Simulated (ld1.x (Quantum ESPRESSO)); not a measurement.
## Debugging a pseudopotential input (cadmium, ld1.x (Quantum ESPRESSO) 7.5)

Command:

```bash
ld1.x < Cd.in > Cd.out
```

Input:

```
&input
   title='Cd', zed=48., rel=2, dft='WC', iswitch=3,
   config='[Kr] 4d9 5s0 5p0', rel_dist='average',
   nld=5, rlderiv=2.15, eminld=-5.0, emaxld=5.0, deld=0.02
 /
 &inputp
   pseudotype=3, lpaw=.true., tm=.true., lloc=-1, rcloc=1.40,
   nlcc=.true., new_core_ps=.true., rcore=0.85,
   which_augfun='PSQ', rmatch_augfun_nc=.true.,
   file_pseudopw='Cd.UPF', file_wfcaegen='ae.wfc', file_wfcncgen='nc.wfc', file_beta='beta', file_chi='chi', file_wfcusgen='us.wfc'
 /
6
5S  1  0   0.00   0.00  1.65  1.95  0.0
5S  1  0   0.00  -0.35  1.65  1.95  0.0
5P  2  1   0.00   0.00  1.45  1.95  0.0
5P  2  1   0.00   -30.  1.45  1.95  0.0
4D  3  2   9.00   0.00  0.80  1.00  0.0
4D  3  2   0.00  -0.55  0.80  1.00  0.0
 &test
   configts(1)='4d9 5s0 5p0'
 /
```

Output (end):

```

     ------------------------ End of All-electron run ------------------------

     --------------------- Generating PAW atomic setup --------------------

      Generating local potential from pseudized AE potential:
      Matching radius rcloc =   1.4000

      Local pseudo, rcloc= 1.389 Estimated cut-off energy=    12.26 Ry

      Computing core charge for nlcc:

       r > 0.85 : true rho core
      Core charge pseudized with two Bessel functions
      Integrated core pseudo-charge :  11.28

     Fully relativistic calculation: |psi|^2

     Wfc 5S LC norm =  0.99991494 SC norm =  0.00008006 missing  0.00000500
     Speed at rcutus      0.958 a.u.,  v/c =  0.006993,  (v/c)^2 =  0.00004890

     Wfc 5P LC norm =  0.99993507 SC norm =  0.00006428 missing  0.00000065
     Speed at rcutus      0.961 a.u.,  v/c =  0.007010,  (v/c)^2 =  0.00004914

     Wfc 5P LC norm =  0.99993774 SC norm =  0.00005361 missing  0.00000866
     Speed at rcutus      0.934 a.u.,  v/c =  0.006814,  (v/c)^2 =  0.00004643

     Wfc 4D LC norm =  0.99973228 SC norm =  0.00026761 missing  0.00000011
     Speed at rcutus      2.991 a.u.,  v/c =  0.021827,  (v/c)^2 =  0.00047641

     Wfc 4D LC norm =  0.99973772 SC norm =  0.00026064 missing  0.00000164
     Speed at rcutus      2.986 a.u.,  v/c =  0.021790,  (v/c)^2 =  0.00047479
      Wfc-us  5S rcutus= 1.972  Estimated cut-off energy=    11.28 Ry
      Wfc-us  5S rcutus= 1.972  Estimated cut-off energy=    14.28 Ry
      Wfc-us  5P rcutus= 1.972  Estimated cut-off energy=    18.31 Ry
      Wfc-us  5P rcutus= 1.972  Estimated cut-off energy=    18.10 Ry
      Wfc-us  5P rcutus= 1.972  Estimated cut-off energy=    36.50 Ry
      l=   1 integral=    0.003804847 r(ikk)     2.234011814

 %%%%%%%%%%%%%%%%%%%%%%%%%%%%%%%%%%%%%%%%%%%%%%%%%%%%%%%%%%%%%%%%%%%%%%%%%%%%%%
     Error in routine compute_chi (1):
     chi too large beyond r_c
 %%%%%%%%%%%%%%%%%%%%%%%%%%%%%%%%%%%%%%%%%%%%%%%%%%%%%%%%%%%%%%%%%%%%%%%%%%%%%%

     stopping ...
```

Problem. This input was made by a single change from one that runs to its end. What was changed?

Solution. The change: energy of the extra wave 5P set to -30. Ry. The program stops during the generation: "compute_chi: chi too large beyond r_c".

Of two timed runs behind this (1 unconverged or failed), the shorter lasted 0.66 s of wall time and the longer 6.7 s, on one thread (processor not recorded).
